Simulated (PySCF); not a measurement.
IAO charges from PBE0/pcSseg-1 densities (PySCF) at GFN2-xTB geometries, gas phase, one conformer each. Species are given as SMILES. The IAO scheme counts the electrons in orthogonalised intrinsic atomic orbitals, a minimal basis polarised so that it spans the occupied orbitals exactly.

Question: Rank these species by the lowest charge on any of their atoms, lowest value first.
A. `CCCCC(C)=C=C`
B. `C/C=C/SC`
C. `FC(F)C(Cl)(Cl)Cl`
D. `CC(=O)c1ccccc1`
E. `CCC1CP(C(C)C)C1`
F. `CP(C)P(C)C(F)(F)F`

Answer: F (-0.611 e), B (-0.510 e), D (-0.479 e), E (-0.442 e), A (-0.416 e), C (-0.280 e).

Question: For each of these, name the hydrogen and the heavy atom of highest charge and the atom of lowest charge, and give the mean charge of the hydrogens: `[CH2:1]=[C:2]=[C:3]([CH3:4])[CH2:5][CH2:6][CH2:7][CH3:8]`; `[F:1][CH:2]([F:3])[C:4]([Cl:5])([Cl:6])[Cl:7]`; `[CH3:1]/[CH:2]=[CH:3]/[S:4][CH3:5]`; `[CH2:1]=[CH:2][P@@:3](=[CH2:4])([CH2:5][CH3:6])[CH:7]([CH3:8])[CH3:9]`; `[O:1]=[C:2]1[CH2:3][CH2:4][CH2:5][C@@H:6]([O:7][CH:8]([F:9])[F:10])[O:11]1`; `[CH3:1][C:2](=[O:3])[c:4]1[cH:5][cH:6][cH:7][cH:8][cH:9]1`; `[CH3:1][SiH:2]([CH3:3])[SiH2:4][NH2:5]`; `[CH:1]#[C:2][C@@H:3]([CH3:4])[C:5]([CH3:6])=[S:7]`; `[CH3:1][CH2:2][CH:3]1[CH2:4][P:5]([CH:6]([CH3:7])[CH3:8])[CH2:9]1`; `[CH3:1][P:2]([CH3:3])[P:4]([CH3:5])[C:6]([F:7])([F:8])[F:9]`.

Answer: 
```
                 SMILES           H of highest charge  its q (e)                   heavy atom of highest charge  its q (e)                          atom of lowest charge  its q (e)  mean q of all H (e)
           C=C=C(C)CCCC  H on C1 (hydrogen on carbon)     +0.164  C2 (central carbon of cumulated double bonds)     +0.002                       C8 or C4 (methyl carbon)     -0.416               +0.140
       FC(F)C(Cl)(Cl)Cl    H on C2 (methine hydrogen)     +0.164                               C2 (CHF2 carbon)     +0.442             F1 or F3 (fluorine of a CF2 group)     -0.280               +0.164
               C/C=C/SC     H on C5 (methyl hydrogen)     +0.172                            S4 (sulfide sulfur)     +0.161                           C5 (S-methyl carbon)     -0.510               +0.153
  C=C[P@@](=C)(CC)C(C)C    H on C1 (vinylic hydrogen)     +0.174                  P3 (phosphorus bonded to 4 C)     +1.147                C4 (carbon bonded to P and 2 H)     -0.923               +0.145
O=C1CCC[C@@H](OC(F)F)O1  H on C3 (methylene hydrogen)     +0.176                               C8 (CHF2 carbon)     +0.606                     O1 (ester carbonyl oxygen)     -0.426               +0.157
         CC(=O)c1ccccc1   H on C9 (aromatic hydrogen)     +0.174                    C2 (ketone carbonyl carbon)     +0.381          C1 (methyl carbon next to a carbonyl)     -0.479               +0.161
       C[SiH](C)[SiH2]N        H on N5 (N–H hydrogen)     +0.260                              Si2 (SiH silicon)     +0.618                    N5 (silicon-bound nitrogen)     -0.840               +0.093
     C#C[C@@H](C)C(C)=S     H on C1 (alkyne hydrogen)     +0.203                       C5 (thiocarbonyl carbon)     -0.010                             C6 (methyl carbon)     -0.438               +0.167
        CCC1CP(C(C)C)C1   H on C9, H on C1 or H on C4     +0.142                      P5 (phosphine phosphorus)     +0.432            C4 (sp3 carbon bound to phosphorus)     -0.442               +0.135
      CP(C)P(C)C(F)(F)F     H on C5 (methyl hydrogen)     +0.170                                C6 (CF3 carbon)     +0.623  C5, C1 or C3 (sp3 carbon bound to phosphorus)     -0.611               +0.158
```

'Or' marks atoms within 0.002 e of each other.

Run times: 10 timed runs behind this (PBE0/pcSseg-1 NMR shielding; inputs of 8 to 26 atoms) needed 9.9 s to 3 min of wall time each (median 34 s), on one thread of Arm Neoverse V1 or Intel Xeon at 2.7 GHz (where recorded). Some hosts were shared, so the times are rough.
